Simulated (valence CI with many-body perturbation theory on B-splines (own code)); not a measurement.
Values are calculated unless marked as measured or tabulated.
Basis-set convergence for Md79+

Method: relativistic CI+MBPT: four valence electrons over a frozen Dirac-Fock core [Ar], radial functions for each j: 7 s, 7 p, 8 d, 6 f, 4 g, 1 h, with the one-electron correlation potential Σ1, the two-electron term Σ2, the three-electron term Σ3, Breit, model QED; selected CI, second order for the rest, scaled by the run's own slope (own B-spline code, finite nucleus).

No measured spectrum was set against this ion. As an estimate, large intervals hold to a few tenths of a per cent, small ones and those within an open d or f shell to about a per cent. Only levels of the ground parity were solved; by the run's estimate the other parity begins above the list, which can be wrong where configurations are misplaced.

The reference run has the lowest level (3d3/2^4) J=0 and an ionisation energy of 10930.3 eV. Its largest variational space holds 9888 state functions.

Levels are named by their leading jj configuration (3d3/2^4 stands for four electrons in 3d with j = 3/2), which in mixed levels can hold well under half, so a name can repeat and another be missing.

Changed runs:
A. basis 6 s, 6 p, 5 d, 5 f, 1 g
B. basis 5 s, 5 p, 4 d, 4 f

Excitation energies of the reference run in cm⁻¹, and shifts in cm⁻¹:

```json
{"Level": "(3d3/2^3 3d5/2) J=1", "Reference": "2420840", "A": "-242", "B": "-412"}
{"Level": "(3d3/2^3 3d5/2) J=4", "Reference": "2540610", "A": "+62", "B": "+351"}
{"Level": "(3d3/2^3 3d5/2) J=2", "Reference": "2611370", "A": "-1.0", "B": "+540"}
{"Level": "(3d3/2^3 3d5/2) J=3", "Reference": "2644620", "A": "+21", "B": "+581"}
{"Level": "Ionisation energy (eV)", "Reference": "10930.3", "A": "-0.076", "B": "-0.13"}
```

Run times: 3 timed runs behind this needed 14 to 19 s of wall time each, on one thread of Arm Neoverse V1. The hosts were shared with other jobs.
